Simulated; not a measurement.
Gas-phase electronic energies from the program, PBE0-D4/def2-TZVP geometries. CCSD(T)/CBS is the MP2 limit (def2-TZVPP, def2-QZVPP) plus CCSD(T) − MP2 in def2-TZVPP, frozen cores. Functionals use def2-TZVPP. B3LYP here is the variant with VWN-RPA as its local correlation; programs differ in this. HSE06 is defined as in plane-wave codes. def2 core potentials past Kr. For Ge, I outer-core shells are correlated without core-valence functions, which leaves a few kJ/mol of doubt a bond. Scalar relativity is left out up to krypton. One conformer a species, not always the lowest.

`[CH3][GeH]([Cl])[I]` + `[SH][Al]([Cl])[Cl]` → `C[S][Al]([Cl])[Cl]` + `[Cl][GeH2][I]`  (substitution at a C–Ge bond)

```
             level  ΔE (kcal/mol)  difference from CCSD(T)/CBS
       LDA (SPW92)           14.4                         -1.7
            PBE-D4           14.3                         -1.8
            B97M-V           14.8                         -1.3
           PBE0-D4           14.9                         -1.2
        r2SCANh-D4           15.6                         -0.5
        r2SCAN0-D4           15.7                         -0.4
           ωB97X-V           15.1                         -1.0
              BLYP           14.1                         -2.0
              PBE0           14.8                         -1.3
             B3LYP           14.6                         -1.5
             HSE06           14.8                         -1.3
           LC-ωPBE           15.4                         -0.7
RPA@PBE/def2-TZVPP           16.0                         -0.1
      MP2/def2-SVP           16.0                         -0.1
     HF/def2-QZVPP           14.8                         -1.3
    MP2/def2-QZVPP           17.0                          0.9
       CCSD(T)/CBS           16.1                            0
```

Largest T1 diagnostic among the species: 0.009.

At CCSD(T), def2-SVP lies −1.2 kcal/mol from the extrapolated value and def2-TZVPP +0.5 kcal/mol. In def2-TZVPP, CCSD(T) changes the Hartree–Fock value by +1.6 kcal/mol (the triples alone add −0.1 kcal/mol) and MP2 changes it by +2.4 kcal/mol. Leaving LDA and LC-ωPBE aside and taking each functional with its dispersion term where it has one, the values, not all of them listed here, spread over 2.1 kcal/mol, from revPBE-D4 to PBE-QIDH.

CCSD(T)/CBS has its own doubt, a few kJ/mol and more with outer-core shells, so smaller differences from it don't rank the levels.

Wall-clock times of runs on species here (5 to 8 atoms): revPBE-D4/def2-TZVPP single point (4 runs), 1.1 to 8.6 s each on 2 to 4 threads; PBE0-D4/def2-TZVPP single point (4 runs), 1.6 to 17 s each on 2 to 4 threads; CCSD(T)/def2-SVP single point (4 runs), 0.65 to 9 s each on 2 to 4 threads; wB97X-V/def2-TZVPP single point (4 runs), 4 to 26 s each on 2 to 4 threads; MP2/def2-QZVPP single point (3 runs), 4.8 to 41 s each on 4 threads; PBE0-D4/def2-TZVP vibrational analysis (4 runs), 32 s to 4.3 min each on 2 to 4 threads. They ran on various AMD EPYC, Arm Neoverse and Intel Xeon processors. The hosts were shared, so the times are rough. The program was a development build.
